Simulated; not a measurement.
Zn V, configuration [Ne] 3s2 3p5 3d8 4f1 (not the ground configuration).

Calculated with a radial shooting solver on a logarithmic mesh with Libxc functionals: scalar-relativistic Kohn-Sham, RPBE, spin-polarised, spherical densities, finite nucleus; open shells are filled with parallel spins first; Fermi nuclear charge, rms radius 3.9283 fm.

Energy parts (hartree):
| part | energy |
|---|---|
| total | -1786.43805 |
| kinetic | 1815.14434 |
| electron-nucleus | -4226.33928 |
| Hartree | 693.72461 |
| exchange-correlation | -68.96772 |

Orbitals (lengths in bohr, moments of r in powers of bohr):
orbital,occ.,eigenvalue (hartree),<r^4>,<r>,<r^2>
1s up,1,-353.4845,0.00002981,0.05030,0.003404
1s down,1,-353.4621,0.00002980,0.05030,0.003403
2s up,1,-45.88503,0.006320,0.2261,0.06033
2s down,1,-45.81270,0.006288,0.2259,0.06020
2p up,3,-40.21331,0.004684,0.1982,0.04817
2p down,3,-40.14582,0.004657,0.1980,0.04806
3s up,1,-7.88851,0.4060,0.6639,0.5065
3s down,1,-7.71832,0.4138,0.6664,0.5105
3p up,3,-6.17382,0.5032,0.6841,0.5472
3p down,2,-6.00625,0.5184,0.6879,0.5539
3d up,5,-3.37567,0.8944,0.7296,0.6549
3d down,3,-3.21731,0.9767,0.7410,0.6789
4f up,1,-0.71214,256.0,3.419,13.08

The highest occupied level is 4f up at -19.378 eV. The electron density at the nucleus is 2.536e+04 e/bohr^3 (large components only). The spin density at the nucleus is -0.932 e/bohr^3 (1s -1.046, 2s -1.776, 3s 1.891).

Run time: the calculation behind this needed 0.18 s (wall time) on one thread (processor not recorded).
